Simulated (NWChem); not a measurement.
Species: AlH$_{4}$O$_{3}$F; SMILES of its parts O.[OH][Al]([OH])[F]

```xyz
9

Al     0.0078     0.2472     0.1150
F      1.3909    -0.0947     1.0091
O     -0.2181     1.8419    -0.4416
H      0.4626     2.5141    -0.4039
O     -1.3893    -0.7266     0.3960
H     -2.2103    -0.4261     0.7843
O      0.4358    -1.0293    -1.3237
H     -0.3520    -1.5875    -1.1712
H      1.2083    -1.5475    -1.0557
```
Atoms are numbered in this order, from 1.

Level: PBE0/def2-SVP (NWChem), optimised geometry, unscaled harmonic frequencies. 

Task: List the harmonic frequencies with IR intensities, and the thermochemistry.

Result: 
```tsv
frequency (cm⁻¹)	IR intensity (km/mol)
124	2.6
158	8.8
198	84.8
234	29.6
255	50.7
289	77.8
296	144.3
358	96.1
460	83.0
582	139.2
615	167.8
639	171.2
694	104.1
748	148.3
909	174.4
934	169.4
1594	96.2
3691	141.6
3869	183.5
3996	83.2
4007	82.9
```

```
Property                                                                           Result
-----------------------------------------------------------------------  ----------------
zero-point energy                                                           35.2 kcal/mol
thermal correction to the enthalpy at 298.15 K (with zero-point energy)     40.8 kcal/mol
heat capacity Cv                                                         27.0 cal/(mol K)
entropy at 298.15 K and 1 atm (symmetry number 1)                        84.4 cal/(mol K)
dipole moment                                                                      2.35 D
```

Rigid rotor and harmonic oscillator.
